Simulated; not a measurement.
The numbers below are computed, except where a source is named.
All-electron atom: the neptunium ion Np40+ in [Kr] 4d10 4f7. Level of theory: scalar-relativistic Kohn-Sham, LB94 model potential, spin-polarised, spherical densities, finite nucleus; open shells are filled with parallel spins first (spin-orbit coupling, left out, can overturn this in heavy ions); Fermi nuclear charge, rms radius 5.7436 fm (a radial shooting solver on a logarithmic mesh with Libxc functionals).

Normalised radial functions P(r) = r R(r), r in bohr:

r          4d down   4f up  4f down
0.0009808   0.0001  0.0000   0.0000
0.001247    0.0001  0.0000   0.0000
0.001598    0.0002  0.0000   0.0000
0.002031    0.0004  0.0000   0.0000
0.002582    0.0008  0.0000   0.0000
0.003283    0.0015  0.0000   0.0000
0.004173    0.0029  0.0000   0.0000
0.005305    0.0054  0.0000   0.0000
0.006744    0.0100  0.0001   0.0001
0.008573    0.0185  0.0003   0.0003
0.01099     0.0346  0.0007   0.0007
0.01397     0.0624  0.0016   0.0016
0.01775     0.1100  0.0037   0.0037
0.02257     0.1887  0.0084   0.0084
0.02869     0.3119  0.0187   0.0188
0.03648     0.4914  0.0406   0.0408
0.04637     0.7263  0.0848   0.0852
0.05895     0.9858  0.1691   0.1699
0.07554     1.1929  0.3249   0.3263
0.09603     1.1941  0.5692   0.5715
0.1221      0.8495  0.9170   0.9202
0.1552      0.1037  1.3345   1.3379
0.1973     -0.8787  1.7180   1.7188
0.2508     -1.7041  1.9138   1.9097
0.3188     -1.9793  1.8000   1.7956
0.4053     -1.6194  1.3819   1.3820
0.5194     -0.9127  0.8046   0.8087
0.6603     -0.3474  0.3405   0.3447
0.8394     -0.0803  0.0936   0.0957
1.067      -0.0100  0.0148   0.0153

4d down: eigenvalue -2184.4 eV, 1 radial node at r = 0.159 bohr, <r> = 0.329 bohr, 90 % of the charge inside 0.482 bohr. 4f up: eigenvalue -1847.1 eV, 0 radial nodes, <r> = 0.309 bohr, 90 % of the charge inside 0.465 bohr. 4f down (empty): eigenvalue -1834.4 eV, 0 radial nodes, <r> = 0.309 bohr, 90 % of the charge inside 0.467 bohr.

Cost: the run behind this took 0.41 s on one thread (processor not recorded).
